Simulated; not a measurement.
Coupled-cluster run, `[CH3][GaH][O]CF`.

```yaml
crystal:
  periodic: [false, false, false]
  atoms:
    - {symbol: C, position_ang: [-1.603473, 0.266853, 0.593341]}
    - {symbol: Ga, position_ang: [0.162090, -0.174385, 1.302100]}
    - {symbol: O, position_ang: [1.484360, -0.518583, 0.104380]}
    - {symbol: C, position_ang: [1.337288, -0.246627, -1.214800]}
    - {symbol: F, position_ang: [0.951165, 1.082826, -1.403449]}
    - {symbol: H, position_ang: [-1.864406, -0.409149, -0.224152]}
    - {symbol: H, position_ang: [-1.579321, 1.279103, 0.183173]}
    - {symbol: H, position_ang: [-2.377045, 0.213692, 1.359657]}
    - {symbol: H, position_ang: [0.702049, -0.334898, 2.753805]}
    - {symbol: H, position_ang: [2.295475, -0.366566, -1.731741]}
    - {symbol: H, position_ang: [0.557117, -0.849166, -1.701713]}
basis:
  gaussian: {orbitals: def2-TZVPP}
correlation: {method: ccsd_t}
```

```sh
$ dft run in.yaml --threads 4 --pin off --events-out ev --progress --plain --max-ram 10444MiB
```

Output of the program, abridged:

```
Functional definition: HF
1565 factors; integrals over basis functions are off by at most 1.1e-3 eV
mean field evaluation 1: about -59232.2968 eV, gradient 4.5e1 eV
mean field evaluation 2: about -59232.4893 eV, gradient 4.6e1 eV
mean field evaluation 4: about -59236.6894 eV, gradient 4.5e0 eV
mean field evaluation 8: about -59236.7552 eV, gradient 3.7e-1 eV
mean field -59236.75591330 eV, -2176.9106276987 hartree, gradient 7.7e-6 eV, S^2 0.000000; 0 other end points of the search recorded, 0 dependent functions left out
13 core orbitals not correlated: weight in the atoms' cores, before any rotation towards them, 1.000 or more for the frozen orbitals, at most 0.000 for the correlated occupied ones
reference -59236.75591330 eV, -2176.9106276987 hartree; 20, 20 occupied and 223, 223 virtual orbitals, 1565 factors
second order -28.95952018 eV of doubles, -0.00000000 eV of singles
cycle   1  -28.66665881 eV  change    2.9e-1 eV  update   1.3e-1
cycle   2  -29.44573437 eV  change   -7.8e-1 eV  update   3.7e-2
cycle   3  -29.60511735 eV  change   -1.6e-1 eV  update   1.9e-2
cycle   4  -29.58656033 eV  change    1.9e-2 eV  update   4.6e-3
cycle   5  -29.58418409 eV  change    2.4e-3 eV  update   2.6e-3
cycle   6  -29.58584694 eV  change   -1.7e-3 eV  update   8.4e-4
cycle   7  -29.58559414 eV  change    2.5e-4 eV  update   3.9e-4
cycle   8  -29.58544038 eV  change    1.5e-4 eV  update   1.2e-4
cycle   9  -29.58549181 eV  change   -5.1e-5 eV  update   4.9e-5
cycle  10  -29.58551354 eV  change   -2.2e-5 eV  update   1.8e-5
perturbative correction -1.08690421 eV, -0.0399429931 hartree
Total energy: -59267.42833106 eV, -2178.0378182607 hartree
```

Hardware: 4 threads of an Arm Neoverse V1 on a shared host. Wall time 5.2 min, peak host memory 6.2 GiB.

MP2 recovers 94.4 % of the CCSD(T) correlation energy and the triples give 3.5 %; T1 = 0.0132.
